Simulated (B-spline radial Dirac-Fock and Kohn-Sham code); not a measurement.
# Compton profile of Fm⁴⁺

System: Fm⁴⁺, configuration 1s2 2s2 2p6 3s2 3p6 3d10 4s2 4p6 4d10 4f14 5s2 5p6 5d10 5f10 6s2 6p6.

The computed values come from a radial finite-basis atomic code: the impulse approximation on relativistic Hartree-Fock (Dirac-Fock) wave functions, averaged over the configuration. pz is in atomic units of momentum; subshell profiles are per electron, for a selection of subshells; open shells are spread over both j values by their weights.

```tsv
pz	J total	J 5p3/2	J 5d3/2	J 5d5/2	J 6p3/2
0	9.164	0.147	0.120	0.125	0.361
0.2	9.118	0.147	0.120	0.125	0.361
0.3	9.058	0.147	0.120	0.125	0.359
0.4	8.968	0.147	0.120	0.125	0.355
0.5	8.846	0.147	0.120	0.125	0.347
0.6	8.692	0.146	0.120	0.125	0.334
0.8	8.294	0.145	0.120	0.125	0.294
1	7.815	0.144	0.120	0.124	0.238
1.2	7.316	0.141	0.119	0.124	0.178
1.4	6.849	0.136	0.119	0.123	0.122
1.6	6.443	0.130	0.117	0.121	0.0794
1.8	6.099	0.123	0.115	0.119	0.0501
2	5.805	0.115	0.112	0.115	0.0325
2.5	5.165	0.0899	0.101	0.102	0.0193
3	4.540	0.0644	0.0847	0.0838	0.0187
4	3.374	0.0273	0.0486	0.0455	0.0117
5	2.586	0.0136	0.0223	0.0198	0.00433
7	1.847	0.0114	0.00599	0.00587	0.00195
10	1.213	0.00422	0.00491	0.00475	0.000899
15	0.6151	0.00129	0.00104	0.000890	0.000214
20	0.3553	0.000829	0.000410	0.000424	0.000145
30	0.1459	0.000109	0.000284	0.000264	1.85e-05
40	0.07156	8.86e-05	0.000101	8.48e-05	1.47e-05
60	0.02395	3.69e-05	1.07e-05	7.63e-06	6.18e-06
100	0.005965	3.29e-06	< 1e-6	< 1e-6	< 1e-6
```

J(0) = 9.164. The 6p3/2 subshell gives the largest part, 16 %.

Mean momentum ⟨p⟩ by subshell (a.u.): 1s1/2 132, 2s1/2 46.8, 2p1/2 60.3, 2p3/2 45.6, 3s1/2 22.8, 3p1/2 27.1, 3p3/2 22.7, 3d3/2 27.3, 3d5/2 26.0, 4s1/2 12.3, 4p1/2 13.8, 4p3/2 12.1, 4d3/2 13.6, 4d5/2 13.1, 4f5/2 14.5, 4f7/2 14.3, 5s1/2 6.34, 5p1/2 6.85, 5p3/2 6.00, 5d3/2 6.18, 5d5/2 5.93, 5f5/2 5.09, 5f7/2 4.96, 6s1/2 2.75, 6p1/2 2.83, 6p3/2 2.36.
